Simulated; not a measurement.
The numbers below are computed, except where a source is named.
Task: The mean radii <r> (bohr) of the occupied orbitals of an atom or ion are listed with their occupations. Level of theory: Dirac Kohn-Sham, PBEsol, spin-unpolarised, spherical densities, point nucleus (a radial shooting solver on a logarithmic mesh with Libxc functionals).

| orbital | occ. | <r> |
|---|---|---|
| 1s1/2 | 2 | 0.01063 |
| 2s1/2 | 2 | 0.04374 |
| 2p1/2 | 2 | 0.03451 |
| 2p3/2 | 4 | 0.04706 |
| 3s1/2 | 2 | 0.1154 |
| 3p1/2 | 2 | 0.1074 |
| 3p3/2 | 4 | 0.1298 |
| 3d3/2 | 4 | 0.1109 |
| 3d5/2 | 6 | 0.1171 |
| 4s1/2 | 2 | 0.2480 |
| 4p1/2 | 2 | 0.2445 |
| 4p3/2 | 4 | 0.2861 |
| 4d3/2 | 4 | 0.2781 |
| 4d5/2 | 6 | 0.2895 |
| 4f5/2 | 6 | 0.2696 |
| 4f7/2 | 8 | 0.2750 |
| 5s1/2 | 2 | 0.4959 |
| 5p1/2 | 2 | 0.5075 |
| 5p3/2 | 4 | 0.5921 |
| 5d3/2 | 4 | 0.6346 |
| 5d5/2 | 6 | 0.6615 |
| 6s1/2 | 2 | 1.052 |
| 6p1/2 | 2 | 1.144 |
| 5f5/2 | 6 | 0.8213 |
| 6p3/2 | 4 | 1.390 |
| 5f7/2 | 8 | 0.8433 |
| 6d3/2 | 4 | 1.856 |

Name the element and its charge. Open shells, if any, fill j = l - 1/2 first.

Result: Z = 107, bohrium, charge +3: Bh3+ in [Rn] 5f14 6d4. The 1s radius gives Z: for a bare nucleus <r> = (2 gamma + 1)/(2Z) with gamma = sqrt(1 - (Z/c)^2), 0.01051 bohr for Z = 107, and screening makes it slightly larger (0.01063 here). The occupations add up to 104, and the charge is Z minus that.

Cost: the run behind this took 0.17 s of wall time on one thread (processor not recorded).
